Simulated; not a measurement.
Relaxation of [RuCp(mesitylene)]+ (C14H17Ru⁺) with RKS r2SCAN-D4/def2-SVP.

```sh
$ dft run in.yaml --threads 2 --pin off --events-out ev --progress --plain --max-ram 22528MiB --backend cuda --devices 0, --max-vram 18GiB
```

```yaml
crystal:
  periodic: [false, false, false]
  atoms:
    - {symbol: C, position_ang: [0.906990, -0.774290, 2.479380]}
    - {symbol: C, position_ang: [-0.474230, -1.122440, 2.464670]}
    - {symbol: C, position_ang: [-1.230540, 0.083160, 2.459940]}
    - {symbol: C, position_ang: [-0.318700, 1.175910, 2.465840]}
    - {symbol: C, position_ang: [1.002960, 0.644990, 2.480330]}
    - {symbol: C, position_ang: [-1.238140, 2.640920, -1.268100]}
    - {symbol: C, position_ang: [-0.601910, 1.291940, -1.155950]}
    - {symbol: C, position_ang: [0.810570, 1.156300, -1.137810]}
    - {symbol: C, position_ang: [1.434610, -0.116980, -1.151360]}
    - {symbol: C, position_ang: [2.926440, -0.240920, -1.225590]}
    - {symbol: C, position_ang: [0.611270, -1.271930, -1.137070]}
    - {symbol: C, position_ang: [-0.804070, -1.175610, -1.155890]}
    - {symbol: C, position_ang: [-1.652930, -2.402350, -1.266790]}
    - {symbol: C, position_ang: [-1.393490, 0.114960, -1.150570]}
    - {symbol: Ru, position_ang: [-0.005760, 0.000440, 0.611990]}
    - {symbol: H, position_ang: [1.731300, -1.465130, 2.598760]}
    - {symbol: H, position_ang: [-0.876330, -2.120860, 2.573750]}
    - {symbol: H, position_ang: [-2.305540, 0.154870, 2.559120]}
    - {symbol: H, position_ang: [-0.582190, 2.219580, 2.575510]}
    - {symbol: H, position_ang: [1.912630, 1.218730, 2.599770]}
    - {symbol: H, position_ang: [-2.222360, 2.655550, -0.805400]}
    - {symbol: H, position_ang: [-0.618870, 3.410970, -0.813900]}
    - {symbol: H, position_ang: [-1.360950, 2.889380, -2.323600]}
    - {symbol: H, position_ang: [1.426820, 2.048560, -1.198860]}
    - {symbol: H, position_ang: [3.360880, -0.318950, -0.228680]}
    - {symbol: H, position_ang: [3.361130, 0.629770, -1.711080]}
    - {symbol: H, position_ang: [3.209620, -1.132330, -1.780770]}
    - {symbol: H, position_ang: [1.074710, -2.252500, -1.196420]}
    - {symbol: H, position_ang: [-1.162020, -3.266040, -0.824300]}
    - {symbol: H, position_ang: [-2.620640, -2.259350, -0.791220]}
    - {symbol: H, position_ang: [-1.827630, -2.619580, -2.321760]}
    - {symbol: H, position_ang: [-2.473640, 0.203250, -1.223950]}
basis:
  gaussian: {orbitals: def2-SVP}
total_charge: 1
hamiltonian: {xc: r2scan, dispersion: d4}
scf: {lower_state_search: "off"}
output: {orbitals: {seedname: orbitals}}
relax: {f_tol: 0.03, max_steps: 70}
```

It took 55 s on 2 threads of AMD EPYC 7R13 on a shared host and a share (18 GiB) of an NVIDIA H100 80GB HBM3, peak host memory 0.99 GiB.

Positions (Å) and forces (eV/Å) at steps 1, 2, 3, 4, 7, 8, 9, 10 of 18:

```xyz
32
step=1 energy=-17356.3735 eV
C     0.907   -0.774    2.479    0.029   -0.007    0.005
C    -0.474   -1.122    2.465   -0.008   -0.021    0.001
C    -1.231    0.083    2.460   -0.011   -0.004   -0.005
C    -0.319    1.176    2.466   -0.010    0.028   -0.002
C     1.003    0.645    2.480    0.023   -0.001    0.003
C    -1.238    2.641   -1.268    0.138   -0.295    0.203
C    -0.602    1.292   -1.156   -0.069    0.170    0.027
C     0.811    1.156   -1.138   -0.109   -0.161   -0.019
C     1.435   -0.117   -1.151    0.149   -0.019   -0.040
C     2.926   -0.241   -1.226   -0.282    0.030    0.211
C     0.611   -1.272   -1.137   -0.067    0.176   -0.013
C    -0.804   -1.176   -1.156   -0.110   -0.155    0.027
C    -1.653   -2.402   -1.267    0.191    0.275    0.206
C    -1.393    0.115   -1.151    0.191   -0.026   -0.031
Ru   -0.006    0.000    0.612   -0.091    0.020    0.003
H     1.731   -1.465    2.599    0.270   -0.225   -0.215
H    -0.876   -2.121    2.574   -0.130   -0.332   -0.219
H    -2.306    0.155    2.559   -0.351    0.028   -0.224
H    -0.582    2.220    2.576   -0.085    0.342   -0.220
H     1.913    1.219    2.600    0.300    0.185   -0.215
H    -2.222    2.656   -0.805   -0.352    0.033    0.161
H    -0.619    3.411   -0.814    0.199    0.295    0.159
H    -1.361    2.889   -2.324   -0.046    0.092   -0.380
H     1.427    2.049   -1.199    0.174    0.241    0.232
H     3.361   -0.319   -0.229    0.195   -0.032    0.313
H     3.361    0.630   -1.711    0.177    0.295   -0.172
H     3.210   -1.132   -1.781    0.121   -0.308   -0.205
H     1.075   -2.252   -1.196    0.128   -0.266    0.229
H    -1.162   -3.266   -0.824    0.149   -0.324    0.154
H    -2.621   -2.259   -0.791   -0.351    0.023    0.164
H    -1.828   -2.620   -2.322   -0.065   -0.083   -0.383
H    -2.474    0.203   -1.224   -0.298    0.025    0.247
32
step=2 energy=-17356.5915 eV
C     0.910   -0.777    2.409    0.233   -0.197   -0.100
C    -0.477   -1.127    2.395   -0.111   -0.293   -0.096
C    -1.237    0.084    2.390   -0.317    0.018   -0.127
C    -0.321    1.182    2.396   -0.071    0.311   -0.099
C     1.007    0.648    2.410    0.258    0.165   -0.103
C    -1.244    2.653   -1.199    0.059   -0.128    0.010
C    -0.604    1.298   -1.154   -0.083    0.175    0.106
C     0.813    1.159   -1.135    0.123    0.174    0.109
C     1.442   -0.118   -1.152    0.137   -0.014    0.085
C     2.941   -0.242   -1.160   -0.097    0.011    0.058
C     0.614   -1.275   -1.134    0.099   -0.182    0.110
C    -0.807   -1.181   -1.153   -0.116   -0.156    0.103
C    -1.660   -2.413   -1.198    0.082    0.119    0.013
C    -1.397    0.115   -1.148   -0.257    0.016    0.122
Ru   -0.009    0.001    0.576    0.010   -0.003   -0.179
H     1.750   -1.480    2.409   -0.129    0.104    0.031
H    -0.886   -2.144    2.385    0.061    0.152    0.031
H    -2.330    0.158    2.368    0.168   -0.009    0.042
H    -0.588    2.244    2.386    0.039   -0.161    0.033
H     1.934    1.232    2.410   -0.142   -0.088    0.032
H    -2.229    2.653   -0.719   -0.091   -0.003    0.047
H    -0.614    3.416   -0.728    0.060    0.070    0.045
H    -1.385    2.939   -2.253   -0.024    0.050   -0.060
H     1.437    2.062   -1.066   -0.102   -0.159   -0.079
H     3.347   -0.323   -0.143    0.036   -0.011    0.075
H     3.399    0.633   -1.635    0.053    0.067   -0.034
H     3.248   -1.138   -1.713    0.044   -0.070   -0.048
H     1.082   -2.267   -1.065   -0.074    0.167   -0.076
H    -1.159   -3.272   -0.737    0.047   -0.079    0.045
H    -2.627   -2.256   -0.707   -0.090    0.017    0.047
H    -1.858   -2.666   -2.251   -0.032   -0.046   -0.061
H    -2.492    0.205   -1.084    0.224   -0.018   -0.085
32
step=3 energy=-17356.6148 eV
C     0.911   -0.779    2.372    0.054   -0.041    0.010
C    -0.480   -1.129    2.357   -0.026   -0.066    0.000
C    -1.241    0.085    2.350   -0.074    0.003    0.005
C    -0.323    1.185    2.357   -0.015    0.070   -0.001
C     1.008    0.650    2.373    0.060    0.035    0.010
C    -1.246    2.657   -1.169    0.014   -0.033   -0.039
C    -0.605    1.301   -1.152   -0.012    0.031    0.019
C     0.815    1.160   -1.140    0.048    0.064   -0.012
C     1.447   -0.118   -1.151    0.016   -0.003    0.009
C     2.946   -0.243   -1.132   -0.025    0.005    0.000
C     0.615   -1.276   -1.139    0.041   -0.068   -0.004
C    -0.809   -1.185   -1.151   -0.019   -0.028    0.019
C    -1.662   -2.417   -1.167    0.021    0.031   -0.039
C    -1.398    0.115   -1.152   -0.088    0.005   -0.007
Ru   -0.008    0.001    0.552   -0.003    0.002   -0.068
H     1.748   -1.480    2.384   -0.035    0.026    0.002
H    -0.887   -2.142    2.357    0.016    0.040    0.002
H    -2.330    0.158    2.341    0.045   -0.002    0.003
H    -0.589    2.244    2.358    0.010   -0.043    0.001
H     1.932    1.231    2.384   -0.038   -0.022    0.002
H    -2.229    2.648   -0.678    0.000   -0.005    0.008
H    -0.610    3.413   -0.688    0.004   -0.003    0.006
H    -1.398    2.966   -2.217   -0.010    0.021    0.022
H     1.437    2.060   -1.089   -0.027   -0.045    0.006
H     3.336   -0.328   -0.107   -0.009   -0.004   -0.003
H     3.415    0.636   -1.596    0.009   -0.001    0.005
H     3.266   -1.138   -1.685    0.012    0.001   -0.002
H     1.083   -2.266   -1.087   -0.020    0.047    0.005
H    -1.155   -3.270   -0.696    0.004    0.002    0.006
H    -2.626   -2.251   -0.667    0.000    0.005    0.007
H    -1.873   -2.692   -2.215   -0.013   -0.020    0.021
H    -2.489    0.204   -1.108    0.060   -0.005    0.006
32
step=4 energy=-17356.6163 eV
C     0.909   -0.779    2.365   -0.005    0.010    0.010
C    -0.481   -1.129    2.348    0.002    0.010    0.008
C    -1.243    0.085    2.340    0.005   -0.001    0.005
C    -0.324    1.186    2.348    0.002   -0.009    0.007
C     1.007    0.650    2.365   -0.006   -0.008    0.009
C    -1.245    2.657   -1.161    0.001   -0.003   -0.025
C    -0.605    1.302   -1.157    0.001    0.000    0.014
C     0.816    1.160   -1.147    0.005    0.006   -0.006
C     1.448   -0.118   -1.157   -0.003    0.000    0.009
C     2.947   -0.243   -1.128   -0.001    0.005   -0.009
C     0.616   -1.277   -1.146    0.006   -0.006    0.002
C    -0.809   -1.185   -1.157    0.000    0.000    0.014
C    -1.661   -2.418   -1.159    0.002    0.003   -0.025
C    -1.398    0.115   -1.159   -0.005    0.000   -0.003
Ru   -0.008    0.001    0.542   -0.002    0.000   -0.030
H     1.745   -1.479    2.380    0.002   -0.003   -0.002
H    -0.888   -2.141    2.349   -0.001   -0.003   -0.001
H    -2.331    0.159    2.332   -0.004    0.001   -0.003
H    -0.590    2.243    2.349   -0.001    0.003   -0.001
H     1.930    1.231    2.379    0.003    0.002   -0.002
H    -2.225    2.643   -0.663    0.006   -0.002    0.001
H    -0.607    3.407   -0.674   -0.002   -0.005    0.000
H    -1.405    2.980   -2.204   -0.003    0.006    0.017
H     1.438    2.059   -1.090    0.002    0.000   -0.003
H     3.327   -0.336   -0.099   -0.006   -0.005   -0.007
H     3.421    0.638   -1.581    0.000   -0.006    0.008
H     3.273   -1.134   -1.683    0.002    0.007    0.000
H     1.084   -2.265   -1.088    0.001   -0.001   -0.002
H    -1.151   -3.265   -0.681   -0.001    0.006    0.001
H    -2.622   -2.246   -0.653    0.005    0.001    0.000
H    -1.881   -2.706   -2.202   -0.003   -0.006    0.017
H    -2.487    0.204   -1.110   -0.002    0.000   -0.002
32
step=7 energy=-17356.6041 eV rejected
C     0.890   -0.771    2.374    0.005   -0.033   -0.039
C    -0.502   -1.114    2.339   -0.002   -0.024   -0.025
C    -1.257    0.103    2.315   -0.006    0.010   -0.025
C    -0.333    1.198    2.329    0.001    0.024   -0.021
C     0.994    0.656    2.368    0.009    0.028   -0.038
C    -1.243    2.650   -1.146   -0.025    0.033    0.117
C    -0.599    1.297   -1.168   -0.012    0.001   -0.071
C     0.823    1.159   -1.165   -0.040   -0.041   -0.014
C     1.454   -0.119   -1.172    0.026    0.010   -0.026
C     2.952   -0.247   -1.147    0.517   -0.030    0.114
C     0.627   -1.281   -1.155   -0.044    0.037    0.029
C    -0.798   -1.191   -1.160    0.000   -0.007   -0.072
C    -1.649   -2.424   -1.131   -0.018   -0.036    0.115
C    -1.391    0.109   -1.174    0.039   -0.002    0.017
Ru   -0.004    0.004    0.526    0.014   -0.003    0.154
H     1.721   -1.477    2.403   -0.003    0.011    0.003
H    -0.913   -2.125    2.339    0.001    0.005    0.002
H    -2.345    0.183    2.291    0.009   -0.005    0.005
H    -0.594    2.257    2.321    0.005   -0.006    0.003
H     1.920    1.234    2.390   -0.003   -0.007    0.003
H    -2.204    2.622   -0.613   -0.005    0.008   -0.020
H    -0.594    3.390   -0.658    0.006    0.021   -0.010
H    -1.441    3.003   -2.170    0.020   -0.043   -0.055
H     1.445    2.057   -1.112   -0.004    0.008    0.007
H     3.307   -0.571   -0.135   -0.136    0.155   -0.600
H     3.441    0.726   -1.394   -0.220   -0.541    0.146
H     3.288   -1.015   -1.886   -0.139    0.413    0.367
H     1.098   -2.267   -1.094   -0.001   -0.005    0.008
H    -1.131   -3.251   -0.626    0.000   -0.013   -0.015
H    -2.599   -2.237   -0.612   -0.018   -0.005   -0.011
H    -1.888   -2.755   -2.154    0.027    0.041   -0.055
H    -2.480    0.196   -1.122   -0.002   -0.001    0.004
32
step=8 energy=-17356.6201 eV
C     0.903   -0.773    2.371    0.003   -0.007   -0.017
C    -0.488   -1.121    2.348    0.001   -0.004   -0.003
C    -1.247    0.095    2.334   -0.014    0.004   -0.009
C    -0.326    1.193    2.342   -0.007    0.030    0.006
C     1.003    0.655    2.366    0.010    0.012   -0.002
C    -1.245    2.652   -1.157   -0.001    0.006    0.012
C    -0.603    1.298   -1.162   -0.008    0.021   -0.005
C     0.818    1.159   -1.155   -0.013   -0.004    0.001
C     1.450   -0.119   -1.160    0.020    0.000   -0.013
C     2.948   -0.245   -1.135    0.021    0.002    0.020
C     0.620   -1.279   -1.144   -0.004    0.007    0.008
C    -0.805   -1.188   -1.155   -0.010   -0.019   -0.030
C    -1.657   -2.421   -1.152    0.002   -0.001    0.034
C    -1.395    0.111   -1.165   -0.003    0.002    0.008
Ru   -0.008    0.005    0.539    0.023   -0.058    0.021
H     1.737   -1.476    2.391    0.000    0.005   -0.002
H    -0.895   -2.132    2.350   -0.002    0.003   -0.001
H    -2.335    0.171    2.323    0.001   -0.002   -0.002
H    -0.590    2.251    2.338    0.001    0.001    0.005
H     1.927    1.235    2.381    0.001   -0.004    0.001
H    -2.218    2.633   -0.646   -0.004    0.003   -0.002
H    -0.603    3.400   -0.672    0.001    0.005   -0.001
H    -1.419    2.984   -2.194    0.001   -0.004   -0.014
H     1.440    2.057   -1.102    0.002    0.005    0.000
H     3.317   -0.467   -0.121   -0.001   -0.013   -0.028
H     3.430    0.683   -1.474   -0.013   -0.021    0.021
H     3.277   -1.065   -1.791   -0.007    0.025    0.001
H     1.089   -2.266   -1.084   -0.004    0.003    0.006
H    -1.146   -3.263   -0.664    0.001   -0.003   -0.003
H    -2.616   -2.246   -0.645   -0.001    0.002   -0.002
H    -1.879   -2.721   -2.189    0.007    0.008   -0.012
H    -2.485    0.201   -1.116    0.000   -0.006    0.003
32
step=9 energy=-17356.6223 eV
C     0.900   -0.771    2.370   -0.008   -0.010   -0.013
C    -0.492   -1.117    2.346    0.002   -0.006   -0.020
C    -1.249    0.100    2.327    0.017   -0.001    0.000
C    -0.326    1.196    2.336    0.006   -0.008   -0.007
C     1.002    0.657    2.365   -0.011    0.004   -0.013
C    -1.246    2.651   -1.157   -0.007    0.013    0.056
C    -0.603    1.298   -1.163   -0.001   -0.004   -0.049
C     0.818    1.159   -1.157   -0.024   -0.033   -0.023
C     1.451   -0.119   -1.164    0.015    0.006   -0.002
C     2.949   -0.247   -1.135    0.167    0.004    0.037
C     0.622   -1.280   -1.148   -0.020    0.020    0.023
C    -0.803   -1.190   -1.158    0.003   -0.004   -0.010
C    -1.654   -2.423   -1.142   -0.009   -0.016    0.033
C    -1.395    0.110   -1.166    0.033   -0.004    0.001
Ru   -0.005    0.002    0.534   -0.002    0.046    0.059
H     1.733   -1.476    2.391    0.006   -0.001    0.008
H    -0.901   -2.128    2.348   -0.005   -0.006    0.004
H    -2.337    0.178    2.310   -0.006   -0.002    0.004
H    -0.589    2.255    2.332    0.001    0.007   -0.005
H     1.927    1.235    2.381    0.007    0.002    0.001
H    -2.216    2.631   -0.640   -0.003    0.005   -0.007
H    -0.602    3.399   -0.673   -0.001    0.008   -0.004
H    -1.427    2.987   -2.191    0.010   -0.022   -0.021
H     1.440    2.057   -1.105    0.004    0.011    0.008
H     3.308   -0.549   -0.133   -0.048    0.028   -0.194
H     3.436    0.709   -1.398   -0.074   -0.171    0.060
H     3.283   -1.017   -1.854   -0.046    0.137    0.101
H     1.092   -2.266   -1.086    0.003   -0.012   -0.002
H    -1.139   -3.260   -0.649    0.000   -0.003   -0.006
H    -2.610   -2.244   -0.630   -0.004   -0.002   -0.005
H    -1.883   -2.734   -2.175    0.009    0.013   -0.019
H    -2.484    0.198   -1.115   -0.013   -0.002    0.003
32
step=10 energy=-17356.6259 eV
C     0.900   -0.769    2.370   -0.018    0.005   -0.009
C    -0.492   -1.113    2.344    0.007    0.020    0.003
C    -1.248    0.104    2.327    0.021    0.006   -0.009
C    -0.325    1.200    2.335    0.005   -0.016   -0.011
C     1.003    0.659    2.363   -0.018    0.000   -0.013
C    -1.247    2.650   -1.160   -0.012    0.017    0.034
C    -0.604    1.296   -1.168    0.001   -0.012   -0.013
C     0.818    1.158   -1.160   -0.028   -0.029   -0.017
C     1.451   -0.120   -1.162    0.012    0.008   -0.009
C     2.949   -0.249   -1.134    0.251    0.011    0.061
C     0.622   -1.281   -1.145   -0.026    0.030    0.018
C    -0.803   -1.192   -1.155    0.014    0.008   -0.034
C    -1.653   -2.425   -1.139   -0.010   -0.019    0.040
C    -1.395    0.108   -1.166    0.040    0.003    0.003
Ru   -0.006    0.006    0.534    0.017   -0.018    0.055
H     1.732   -1.473    2.395    0.011   -0.005   -0.004
H    -0.903   -2.124    2.349   -0.005   -0.010   -0.001
H    -2.336    0.183    2.312   -0.011   -0.001    0.001
H    -0.586    2.259    2.328   -0.001    0.010    0.006
H     1.928    1.236    2.379    0.011    0.003    0.002
H    -2.217    2.630   -0.643    0.001    0.002   -0.008
H    -0.603    3.398   -0.678    0.000    0.004   -0.005
H    -1.429    2.984   -2.195    0.008   -0.017   -0.016
H     1.439    2.057   -1.105    0.006    0.014   -0.004
H     3.302   -0.634   -0.155   -0.077    0.073   -0.292
H     3.438    0.728   -1.317   -0.116   -0.275    0.064
H     3.287   -0.961   -1.914   -0.073    0.193    0.177
H     1.092   -2.267   -1.082    0.007   -0.018    0.008
H    -1.138   -3.261   -0.645   -0.003   -0.003   -0.006
H    -2.609   -2.246   -0.627   -0.004   -0.004   -0.005
H    -1.882   -2.737   -2.171    0.011    0.018   -0.014
H    -2.484    0.195   -1.113   -0.020    0.001   -0.002
```

In the def2 sets Ru takes a core potential; there is no spin–orbit coupling.
